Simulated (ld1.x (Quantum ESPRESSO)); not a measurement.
Results of a calculation; reference values are marked as such.
# Pseudopotentials across the periodic table

Generated with ld1.x 7.5 (TM, RRKJ, ultrasoft, PAW), atompaw 4.2 or ONCVPSP 4.0.1. The cutoff is in Ry: for ld1.x and atompaw files where the sum of valence levels is converged to 10 mRy in a Bessel basis, for ONCV files where the hardest occupied wave has 1 mHa per electron of residual kinetic energy. The error is the largest all-electron minus pseudo excitation energy over each file’s own test configurations (ionisations up to +4, promotions, holes and added fractions of an electron), all of which were solved. The labels leave out finer settings (local radius, basis sizes, second energies), which also bear on the numbers. Spin-polarised tests are not counted. The rows are a selection from randomly drawn settings: files with unsolved tests, undetermined cutoffs or missed reference levels are left out.

A true bound ghost makes a file unfit for plane-wave use even where its test errors are small: the radial tests pick states by their node count and pass the ghost by.

| element | potential | cutoff (Ry) | largest error (meV) | bound ghosts |
| --- | --- | --- | --- | --- |
| V | TM, PBE, scalar-relativistic, rc 3.18/1.55/1.75 (spd), local d, core correction yes, reference 3p6 3d3 4s2 4p0 | 70 | -186 | s |
| Fe | PAW, PBE, scalar-relativistic, rc 2.25/1.40/0.95 (spd), local smoothed, core correction yes, reference 3p6 3d6 4s1 4p0 | 120 | -223 | s |
| Sn | TM, LDA (PZ), fully relativistic, rc 2.05/2.70/1.00 (spd), local s, core correction yes, reference 4d10 5s2 5p2 | 110 | -355 | none |
| Po | TM, PBE, scalar-relativistic, rc 1.80/2.05/1.75 (spd), local smoothed, core correction no, reference 6s1.5 6p4.5 | 30 | +27 | s, d, p |

Q: Fill in the row for In: TM, PBE, scalar-relativistic, rc 2.25/2.55/1.55 (spd), local s, core correction no, reference 4d10 5s1.5 5p1.5.

A: cutoff 80 Ry, largest error +60 meV, bound ghosts: none.

Q: Fill in the row for At: TM semilocal, LDA (PZ), scalar-relativistic, rc 1.40/2.15 (sp), local p, core correction yes, reference 6s2 6p3.

A: cutoff 70 Ry, largest error -111 meV, bound ghosts: none.

Q: Fill in the row for Cl: PAW, LDA (PZ), scalar-relativistic, rc 1.50/1.30 (sp), local smoothed, core correction yes, reference 3s2 3p5.

A: cutoff 21 Ry, largest error -84 meV, bound ghosts: none.

Run times: 7 timed runs behind this needed 1.9 to 3.8 s of wall time each (median 2.1 s), on one thread (processor not recorded).
